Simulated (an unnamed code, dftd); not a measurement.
System: H2BO, charge 0, doublet. H2BO (SMILES [O]B, doublet).
B3LYP-D3(BJ)/def2-TZVP minimum from the unnamed code:
```
B
O 1 1.2808
H 1 1.2095 2 120.32
H 1 1.2095 3 119.37 2 180.00
```
Charge 0, spin multiplicity 2.

Wanted: enthalpy of formation at 298 K (by atomisation, with harmonic B3LYP-D3(BJ) thermal terms and the atoms' measured values of the G2/97 table; no spin-orbit terms), in kcal/mol. Radicals and triplets start from unrestricted determinants; spin-orbit coupling is neglected. Cores are frozen in correlated methods. Rows without X2C or -DK are non-relativistic. CBS(X,Y): correlation extrapolated as X^-3, Hartree-Fock from the larger set (Q,5: extrapolated as (X+1)exp(-9√X)). A bracket is a step between two methods taken in the basis named. Functionals run without relativity, which enters their misses. 'core' is core correlation in cc-pwCVTZ, 'X2C' scalar relativity in cc-pVTZ-DK, both at CCSD(T). Where a partner has so few electrons that a lower coupled-cluster level is exact, that level stands in.

```json
[
 {"level": "HF/cc-pVTZ", "program": "unnamed code", "enthalpy of formation at 298 K (kcal/mol)": "61.7", "difference against the last row": "77.6"},
 {"level": "B3LYP-D3(BJ)/def2-TZVPD", "program": "unnamed code + dftd3", "enthalpy of formation at 298 K (kcal/mol)": "-23.1", "difference against the last row": "-7.2"},
 {"level": "B3LYP-D4/def2-TZVPD", "program": "unnamed code + dftd4", "enthalpy of formation at 298 K (kcal/mol)": "-22.9", "difference against the last row": "-7.0"},
 {"level": "CAM-B3LYP-D3(BJ)/def2-TZVPD", "program": "unnamed code + dftd3", "enthalpy of formation at 298 K (kcal/mol)": "-23.2", "difference against the last row": "-7.3"},
 {"level": "CAM-B3LYP-D4/def2-TZVPD", "program": "unnamed code + dftd4", "enthalpy of formation at 298 K (kcal/mol)": "-23.2", "difference against the last row": "-7.3"},
 {"level": "MP2/cc-pVQZ", "program": "unnamed code", "enthalpy of formation at 298 K (kcal/mol)": "-11.1", "difference against the last row": "4.8"},
 {"level": "CCSD(T)/CBS(cc-pVTZ,cc-pVQZ)", "program": "unnamed code", "enthalpy of formation at 298 K (kcal/mol)": "-14.1", "difference against the last row": "1.8"},
 {"level": "CCSDT(Q)/cc-pVDZ", "program": "unnamed code", "enthalpy of formation at 298 K (kcal/mol)": "7.9", "difference against the last row": "23.8"},
 {"level": "CCSD(T)/CBS(cc-pVQZ,cc-pV5Z) + [CCSDTQ - CCSD(T)]/cc-pVDZ + core + X2C", "program": "unnamed code", "enthalpy of formation at 298 K (kcal/mol)": "-15.9", "difference against the last row": "0.0"},
 {"level": "CCSD(T)/CBS(cc-pVQZ,cc-pV5Z) + [CCSDT(Q) - CCSD(T)]/cc-pVTZ + [CCSDTQ - CCSDT(Q)]/cc-pVDZ + core + X2C", "program": "unnamed code", "enthalpy of formation at 298 K (kcal/mol)": "-15.9", "difference against the last row": "0.0"}
]
```
